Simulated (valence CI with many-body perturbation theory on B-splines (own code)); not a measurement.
## Th LXXVIII: calculated level list

Level of theory: configuration interaction combined with many-body perturbation theory (CI+MBPT): three valence electrons over a frozen Dirac-Fock core [Ne], radial functions for each j: 11 s, 11 p, 9 d, 7 f, 5 g, 2 h, 1 i, with the one-electron correlation potential Σ1 (screened to all orders), the two-electron term Σ2, the three-electron term Σ3, Breit, model QED; selected single and double excitations, second order for the rest (own B-spline code, finite nucleus).

The last digits are not significant, and no measured levels were compared; by estimate large intervals hold to a few tenths of a per cent, small ones and those within an open d or f shell to about a per cent.

Levels 1 to 45 of 70, with energies above the lowest level, (3s^2 3p1/2) J=1/2. "Leading %" is the weight of the configuration and term that name the level; weights of strongly mixed levels are sums over their largest components and can fall short. In the jj column 3d3/2^4 stands for four electrons in 3d with j = 3/2. Lifetimes count E1, E2, E3, M1 and M2 decay at the calculated energies, and are blank where another channel may lead or the interval is too uncertain; long ones can be off by a factor of two.

| No. | Configuration | Term | J | E (eV) | Leading % | Second component | Leading jj | Lifetime |
| --- | --- | --- | --- | --- | --- | --- | --- | --- |
| 1 | 3s2 3p | 2P° | 1/2 | 0.0 | 100 |  | 3s^2 3p1/2 (100 %) |  |
| 2 | 3s 3p2 | 4P | 1/2 | 233.5 | 48 | 32 % 3s 3p2 2S | 3s 3p1/2^2 (100 %) | 14.6 ps |
| 3 | 3s2 3p | 2P° | 3/2 | 944.5 | 99 |  | 3s^2 3p3/2 (99 %) | 116 ps |
| 4 | 3s 3p2 | 4P | 3/2 | 1136.9 | 87 | 10 % 3s 3p2 2D | 3s 3p1/2 3p3/2 (99 %) | 10.1 ps |
| 5 | 3s 3p2 | 2D | 5/2 | 1161.1 | 64 | 35 % 3s 3p2 4P | 3s 3p1/2 3p3/2 (99 %) | 38.0 ps |
| 6 | 3s 3p2 | 2D | 3/2 | 1183.8 | 40 | 28 % 3s 3p2 2P | 3s 3p1/2 3p3/2 (73 %) | 311 fs |
| 7 | 3s 3p2 | 2P | 1/2 | 1200.2 | 68 | 32 % 3s 3p2 4P | 3s 3p1/2 3p3/2 (100 %) | 58.7 fs |
| 8 | 3s2 3d | 2D | 3/2 | 1249.4 | 72 | 18 % 3s 3p2 2D | 3s^2 3d3/2 (72 %) | 42.7 fs |
| 9 | 3s 3p 3d | 4F° | 3/2 | 1403.2 | 55 | 13 % 3s 3p 3d 2D° | 3s 3p1/2 3d3/2 (82 %) | 3.61 ps |
| 10 | 3p3 | 2P° | 3/2 | 1423.7 | 30 | 21 % 3s 3p 3d 4F° | 3p1/2^2 3p3/2 (60 %) | 448 fs |
| 11 | 3s 3p 3d | 4F° | 5/2 | 1430.7 | 38 | 36 % 3s 3p 3d 2F° | 3s 3p1/2 3d3/2 (99 %) | 21.4 ps |
| 12 | 3s2 3d | 2D | 5/2 | 1435.9 | 98 |  | 3s^2 3d5/2 (98 %) | 1.28 ps |
| 13 | 3s 3p 3d | 4D° | 1/2 | 1466.5 | 54 | 40 % 3s 3p 3d 2P° | 3s 3p1/2 3d3/2 (100 %) | 76.5 fs |
| 14 | 3s 3p 3d | 4D° | 3/2 | 1480.5 | 26 | 22 % 3s 3p 3d 2P° | 3s 3p1/2 3d3/2 (79 %) | 44.3 fs |
| 15 | 3s 3p 3d | 4P° | 5/2 | 1633.1 | 38 | 32 % 3s 3p 3d 4D° | 3s 3p1/2 3d5/2 (100 %) | 1.34 ps |
| 16 | 3s 3p 3d | 2F° | 7/2 | 1653.1 | 39 | 38 % 3s 3p 3d 4F° | 3s 3p1/2 3d5/2 (100 %) | 1.60 ps |
| 17 | 3s 3p 3d | 2F° | 5/2 | 1666.0 | 50 | 24 % 3s 3p 3d 2D° | 3s 3p1/2 3d5/2 (99 %) | 1.44 ps |
| 18 | 3s 3p 3d | 2P° | 3/2 | 1670.3 | 39 | 32 % 3s 3p 3d 2D° | 3s 3p1/2 3d5/2 (97 %) | 638 fs |
| 19 | 3p2 3d | 2D | 3/2 | 1687.9 | 43 | 32 % 3p2 3d 4F | 3p1/2^2 3d3/2 (99 %) | 4.15 ps |
| 20 | 3p2 3d | 2D | 5/2 | 1911.6 | 36 | 19 % 3p2 3d 4D | 3p1/2^2 3d5/2 (99 %) | 1.27 ps |
| 21 | 3s 3p2 | 4P | 5/2 | 2095.3 | 64 | 36 % 3s 3p2 2D | 3s 3p3/2^2 (100 %) | 245 fs |
| 22 | 3s 3p2 | 2S | 1/2 | 2144.1 | 67 | 20 % 3s 3p2 4P | 3s 3p3/2^2 (99 %) | 80.8 fs |
| 23 | 3s 3p2 | 2P | 3/2 | 2153.3 | 58 | 32 % 3s 3p2 2D | 3s 3p3/2^2 (99 %) | 39.7 fs |
| 24 | 3p3 | 2D° | 5/2 | 2343.5 | 54 | 17 % 3s 3p 3d 2D° | 3p1/2 3p3/2^2 (54 %) | 168 fs |
| 25 | 3p3 | 4S° | 3/2 | 2354.1 | 46 | 38 % 3p3 2D° | 3p1/2 3p3/2^2 (84 %) | 60.7 fs |
| 26 | 3s 3p 3d | 4P° | 1/2 | 2373.4 | 47 | 39 % 3p3 2P° | 3s 3p3/2 3d3/2 (61 %) | 81.0 fs |
| 27 | 3s 3p 3d | 4D° | 3/2 | 2376.3 | 41 | 28 % 3s 3p 3d 4P° | 3s 3p3/2 3d3/2 (91 %) | 63.0 fs |
| 28 | 3p3 | 2P° | 1/2 | 2380.7 | 40 | 35 % 3s 3p 3d 4P° | 3s 3p3/2 3d3/2 (59 %) | 83.9 fs |
| 29 | 3s 3p 3d | 2F° | 7/2 | 2384.9 | 45 | 42 % 3s 3p 3d 4F° | 3s 3p3/2 3d3/2 (98 %) | 106 fs |
| 30 | 3p3 | 2D° | 5/2 | 2386.9 | 29 | 27 % 3s 3p 3d 4D° | 3s 3p3/2 3d3/2 (69 %) | 51.2 fs |
| 31 | 3s 3p 3d | 2D° | 3/2 | 2424.3 | 57 | 17 % 3s 3p 3d 4P° | 3s 3p3/2 3d3/2 (92 %) | 36.0 fs |
| 32 | 3s 3p 3d | 2F° | 5/2 | 2438.0 | 59 | 14 % 3p3 2D° | 3s 3p3/2 3d3/2 (85 %) | 30.7 fs |
| 33 | 3s 3p 3d | 2P° | 1/2 | 2447.7 | 56 | 19 % 3p3 2P° | 3s 3p3/2 3d3/2 (79 %) | 28.2 fs |
| 34 | 3s 3p 3d | 4F° | 9/2 | 2551.3 | 100 |  | 3s 3p3/2 3d5/2 (100 %) | 255 ps |
| 35 | 3s 3p 3d | 2D° | 5/2 | 2579.6 | 45 | 39 % 3s 3p 3d 4P° | 3s 3p3/2 3d5/2 (99 %) | 320 fs |
| 36 | 3s 3p 3d | 2F° | 7/2 | 2589.3 | 46 | 45 % 3s 3p 3d 4D° | 3s 3p3/2 3d5/2 (98 %) | 670 fs |
| 37 | 3s 3p 3d | 2D° | 3/2 | 2595.2 | 44 | 36 % 3s 3p 3d 2P° | 3s 3p3/2 3d5/2 (97 %) | 377 fs |
| 38 | 3p2 3d | 2F | 5/2 | 2596.1 | 46 | 34 % 3p2 3d 4F | 3p1/2 3p3/2 3d3/2 (89 %) | 158 fs |
| 39 | 3p2 3d | 4F | 3/2 | 2607.3 | 41 | 25 % 3p2 3d 4D | 3p1/2 3p3/2 3d3/2 (98 %) | 90.4 fs |
| 40 | 3p2 3d | 4D | 1/2 | 2611.2 | 80 | 16 % 3p2 3d 2P | 3p1/2 3p3/2 3d3/2 (100 %) | 78.4 fs |
| 41 | 3s 3p 3d | 2F° | 7/2 | 2615.8 | 70 | 19 % 3s 3p 3d 4D° | 3s 3p3/2 3d5/2 (100 %) | 65.4 fs |
| 42 | 3p2 3d | 2G | 7/2 | 2617.9 | 56 | 25 % 3p2 3d 2F | 3p1/2 3p3/2 3d3/2 (98 %) | 91.0 fs |
| 43 | 3s 3p 3d | 2P° | 1/2 | 2625.4 | 82 | 8 % 3s 3p 3d 4D° | 3s 3p3/2 3d5/2 (97 %) | 566 fs |
| 44 | 3s 3p 3d | 2P° | 3/2 | 2640.5 | 73 | 10 % 3s 3p 3d 4P° | 3s 3p3/2 3d5/2 (99 %) | 60.3 fs |
| 45 | 3s 3p 3d | 2D° | 5/2 | 2642.8 | 61 | 22 % 3s 3p 3d 2F° | 3s 3p3/2 3d5/2 (98 %) | 62.5 fs |

The ionisation energy to 3s2 1S_0 of the next ion comes out as 10972 eV (NIST: 10970 ± 120 eV (theoretical)). All 70 levels together are meant to be complete up to 2983.3 eV.

The calculation behind this needed 83 s of wall time on one thread of Arm Neoverse V2. The host was shared with other jobs.
